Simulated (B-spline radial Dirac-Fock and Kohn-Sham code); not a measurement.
Electron momentum distribution of Lr¹⁰⁰⁺: Compton profiles

System: lawrencium as Lr¹⁰⁰⁺, configuration [He] 2s1.

The run's input, task.json:

```json
{"items": [{
  "Z": 103,
  "q": 100,
  "cfg": [[1, 0, 2], [2, 0, 1]],
  "A": 266,
  "rrms": 5.9465,
  "do": ["scatter"],
  "s": [0.0, 0.06, 0.07, 0.08, 0.1, 0.12, 0.14, 0.17, 0.2, 0.24, 0.28, 0.34, 0.4, 0.48, 0.58, 0.69, 0.82, 0.98, 1.18, 1.41, 1.68, 2.01, 2.4],
  "pz": [0, 0.1, 0.2, 0.3, 0.4, 0.5, 0.6, 0.8, 1.0, 1.2, 1.4, 1.6, 1.8, 2.0, 2.5, 3.0, 4.0, 5.0, 7.0, 10.0, 15.0, 20.0, 30.0, 40.0, 60.0, 100.0],
  "hv_scatter": [1000, 8047.8, 10000, 17479.3, 20000, 100000, 200000, 500000]
}]}
```

Run with: `python xray_run.py task.json out`

These are calculated numbers from a radial finite-basis atomic code; the model is the impulse approximation on Dirac-Fock densities. pz is in atomic units of momentum; subshell profiles are per electron, for a selection of subshells; open shells are spread over both j values by their weights.

```csv
pz,J total,J 1s1/2,J 2s1/2
0,0.03347,0.00610,0.0213
1.4,0.03338,0.00609,0.0212
1.6,0.03336,0.00609,0.0212
1.8,0.03333,0.00609,0.0211
2,0.03330,0.00609,0.0211
2.5,0.03320,0.00609,0.0210
3,0.03308,0.00609,0.0209
4,0.03278,0.00608,0.0206
5,0.03241,0.00607,0.0203
7,0.03144,0.00604,0.0194
10,0.02953,0.00598,0.0176
15,0.02558,0.00584,0.0139
20,0.02142,0.00565,0.0101
30,0.01465,0.00516,0.00433
40,0.01074,0.00457,0.00159
60,0.007279,0.00337,0.000543
100,0.003656,0.00162,0.000424
```

J(0) = 0.03347. The 2s1/2 subshell gives the largest part, 64 %.

Mean momentum ⟨p⟩ by subshell (a.u.): 1s1/2 142, 2s1/2 52.5.
